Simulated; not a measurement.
Md LXIV, configuration [Kr] 4d2.

Method: Dirac Kohn-Sham, relativistic LDA (MacDonald-Vosko exchange, VWN5 correlation), spin-unpolarised, spherical densities, finite nucleus; open shells fill j = l - 1/2 first; Fermi nuclear charge, rms radius 5.89 fm (estimated from 0.836 A^(1/3) + 0.57 fm); computed with a radial shooting solver on a logarithmic mesh with Libxc functionals.

Energy parts (eV):
| part | energy |
|---|---|
| total | -881032.03 |
| kinetic | 1160791.48 |
| electron-nucleus | -2185379.68 |
| Hartree | 151753.52 |
| exchange-correlation | -8197.35 |

Orbitals (lengths in bohr, moments of r in powers of bohr; <r^-3> diverges for s and p1/2; r(max) is where P^2 peaks; r(90%) holds 90 % of the orbital's charge):
orbital,occ.,eigenvalue (eV),r(max),<r^-3>,r(90%),<r^2>
1s1/2,2,-148347.8,0.006827,-,0.0222,0.0002012
2s1/2,2,-31814.23,0.04206,-,0.0780,0.002907
2p1/2,2,-30955.17,0.02910,-,0.0669,0.001953
2p3/2,4,-24896.55,0.03922,49390,0.0820,0.003099
3s1/2,2,-10933.21,0.1187,-,0.187,0.01844
3p1/2,2,-10545.61,0.1090,-,0.179,0.01632
3p3/2,4,-9068.519,0.1283,13280,0.205,0.02187
3d3/2,4,-8482.150,0.09756,2393,0.182,0.01609
3d5/2,6,-8194.925,0.1025,1741,0.189,0.01752
4s1/2,2,-5181.268,0.2516,-,0.361,0.07285
4p1/2,2,-5005.866,0.2453,-,0.357,0.07027
4p3/2,4,-4503.199,0.2757,4736,0.395,0.08685
4d3/2,2,-4242.912,0.2580,860.7,0.383,0.07918
4d5/2,0,-4143.810,0.2658,614.3,0.393,0.08351

The highest occupied level is 4d3/2 at -4242.9 eV. The electron density at the nucleus is 1.302e+07 e/bohr^3. The density falls to 0.001 e/bohr^3 at r = 0.74 bohr. For comparison, the ionisation energy in NIST's Atomic Spectra Database is 4286 eV (theoretical). In exact Kohn-Sham theory the highest level is minus the ionisation energy, but local and semilocal functionals leave it too shallow, through self-interaction and a potential that decays too fast; potentials with the right tail come closer.

Beside tabulated values, note that spin-unpolarised runs miss the spin-polarisation part of the exchange energy of open shells.

Run time: the calculation behind this needed 0.09 s of wall time on one thread (processor not recorded).
